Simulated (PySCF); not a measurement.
All values below come from PySCF with M06-2X/def2-TZVP // PBE0-D3(BJ)/def2-SVP. Gas-phase values, no solvent. One relaxed conformer stands for a flexible species; it need not be the lowest. Excitations are Tamm–Dancoff values on a coarser integration grid. The basis has no diffuse functions, so Rydberg states are missing or too high.

Reference species: [Ga(CH3)3(S(CH3)2)] (neutral, multiplicity 1).

| Quantity | Result |
|---|---|
| T1 excitation (TDA) | 5.61 eV |
| HOMO–LUMO gap | 9.09 eV |

Changed species: [Ga(CH3)3(pyridine)] (adduct with pyridine; the reference has adduct with S(CH3)2).

Q: Predict the effect on the T1 excitation (TDA) and HOMO–LUMO gap.

A: the T1 excitation (TDA) falls by 1.08 eV, to 4.53 eV; the HOMO–LUMO gap falls by 2.41 eV, to 6.68 eV.
